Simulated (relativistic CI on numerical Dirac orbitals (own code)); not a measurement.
Calculated at this level of theory: Dirac-Coulomb-Breit CI, KLI orbitals optimised for each configuration, model QED (radiative potential, 1s self-energy scaled to tabulated hydrogen-like ionisation energies), unscaled Slater integrals (own radial code, finite nucleus).

CI space (outside the closed core [Ne]): 3s2 3p6 3d8, 3s2 3p5 3d9, 3s2 3p4 3d10, 3s 3p6 3d9, 3p6 3d10, 3s 3p5 3d10, 3s2 3p6 3d7 4s, 3s2 3p6 3d7 4p, 3s2 3p4 3d9 4s, 3s2 3p6 3d7 4d, 3s2 3p5 3d8 4s, 3s2 3p6 3d7 4f, 3s2 3p4 3d9 4p, 3s2 3p6 3d6 4s2, 3s2 3p4 3d9 4d, 3s2 3p5 3d8 4p, 3s 3p5 3d9 4s, 3s2 3p6 3d6 4s 4p, 3s2 3p5 3d8 4d, 3s 3p5 3d9 4p, 3s2 3p6 3d6 4s 4d, 3s2 3p6 3d7 5s, 3s2 3p6 3d6 4p2, 3s2 3p5 3d8 4f, 3s2 3p5 3d7 4s2, 3s 3p6 3d8 4s, 3s2 3p6 3d7 5p, 3s 3p5 3d9 4d, 3s2 3p6 3d6 4p 4d, 3s2 3p6 3d7 5d, 3s2 3p5 3d7 4s 4p, 3s2 3p6 3d7 5f, 3p6 3d9 4s, 3s2 3p6 3d7 5g, 3s 3p6 3d8 4p, 3p6 3d9 4p. Levels of other configurations are missing.

At this charge energies of transitions that change n are usually good to better than 1 %, and those within a shell (Δn = 0) to a few per cent.

Outline of the computed level scheme of Lr LXXVIII. Lowest level of each configuration: 3s2 3p6 3d8 3F_4 at 0.00 eV; 3s2 3p5 3d9 3F°_4 at 893.45 eV; 3s2 3p4 3d10 3P_2 at 1835.90 eV; 3s 3p6 3d9 3D_3 at 3041.05 eV; 3s2 3p6 3d7 4s 5F_5 at 3546.80 eV; 3s2 3p6 3d7 4p 3F°_4 at 3719.43 eV.

Some strong electric-dipole decays among the lowest 45 levels: 3s2 3p4 3d10 1D_2 → 3s2 3p5 3d9 3F°_3 (9.0e+13 s⁻¹); 3s2 3p5 3d9 3D°_1 → 3s2 3p6 3d8 3F_2 (7.8e+13 s⁻¹); 3s 3p6 3d9 3D_3 → 3s2 3p5 3d9 3F°_4 (6.6e+13 s⁻¹); 3s2 3p5 3d9 3F°_3 → 3s2 3p6 3d8 1G_4 (6.3e+13 s⁻¹); 3s 3p6 3d9 3D_2 → 3s2 3p5 3d9 3F°_3 (4.9e+13 s⁻¹); 3s2 3p5 3d9 3F°_2 → 3s2 3p6 3d8 3F_2 (4.4e+13 s⁻¹); 3s 3p6 3d9 1D_2 → 3s2 3p5 3d9 1D°_2 (3.7e+13 s⁻¹); 3s2 3p5 3d9 3P°_2 → 3s2 3p6 3d8 3P_2 (3.5e+13 s⁻¹).

LS names give the leading component of a level, which can be under half, so a name can repeat, a term be missing and a line seem to break the LS rules.

Timing: the run behind this took 10 s (wall time) on one thread (processor not recorded).
